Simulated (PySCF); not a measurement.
**Low-lying terms of Po⁶⁺ (polonium, charge +6)**

Ground state [Xe] 4f14 5d10, ¹S. Computed with PySCF 2.14 in aug-cc-pVTZ-PP with ECP60MDF (6s5p4d2f, 55 functions), with scalar relativity through the core potential. Vertical excitation energies in eV without spin-orbit coupling; excited terms of each kind are numbered among those the solver found. Frozen: 5s2 5p6.

```
 term  leading excitation  EOM-EE-CCSD
 1 3D              5d → s       25.476
 1 1D              5d → s       26.569
1 3P°              5d → p       41.503
1 3F°              5d → p       42.186
1 1F°              5d → p       42.673
1 1D°              5d → p       43.344
1 3D°              5d → p       43.392
1 1P°              5d → p       43.433
 1 3G              5d → d       61.176
 1 1G              5d → d       61.444
 2 3D              5d → d       61.511
```

The spin-orbit splitting of the hole, absent here, rivals or exceeds the spacing of these terms, so the LS terms are model states.

The solver can miss terms.

Timing: the PySCF run behind this took 43 s of wall time on one thread of Arm Neoverse V2. The host was shared with other jobs, which can slow a run.
